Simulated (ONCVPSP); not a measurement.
# Plane-wave convergence, ONCV potential for hydrogen (H)

```json
{
  "Element": "H (Z = 1)",
  "Generator": "ONCVPSP 4.0.1",
  "Type": "optimised norm-conserving Vanderbilt (ONCV)",
  "Functional": "PBE",
  "Relativity": "scalar-relativistic",
  "Frozen core": "none",
  "Valence charge": "1",
  "Reference configuration": "1s1",
  "Partial waves": "1s: rc 0.75 bohr, ncon 5, nbas 9, qcut 6.7 1/bohr, 2 projectors, debl 1.2 Ha; p scattering state at 0.23 Ha: rc 0.75 bohr, ncon 4, nbas 9, qcut 10 1/bohr, 1 projector",
  "Local potential": "polynomial inside 0.70 bohr (lpopt 4, dvloc0 2 Ha)",
  "Core correction": "none"
}
```

Task: For each optimised wave give the share of its norm inside rc, the residual kinetic energy above qcut (Ha) and the cutoffs (Ha) for errors of 10, 1, 0.1 and 0.01 mHa per electron.

Result:

```json
{"wave": "1s", "norm inside rc": "0.175", "residual KE": "1.6e-03", "10 mHa": "10.6", "1 mHa": "25.7", "0.1 mHa": "192.5", "0.01 mHa": "373.6"}
{"wave": "s projector 2", "norm inside rc": "0.122", "residual KE": "1.6e-03", "10 mHa": "11.5", "1 mHa": "25.5", "0.1 mHa": "79.5", "0.01 mHa": "449.4"}
{"wave": "p projector 1", "norm inside rc": "0.003", "residual KE": "1.3e-07", "10 mHa": "1.2", "1 mHa": "3.4", "0.1 mHa": "8.9", "0.01 mHa": "20.3"}
```

The occupied waves need 26 Ha and 192 Ha for 1 and 0.1 mHa. Rows with under 1 % of the norm inside rc give no meaningful cutoff.

Run time: the ONCVPSP run behind this needed 3.2 s of wall time on one thread (processor not recorded).
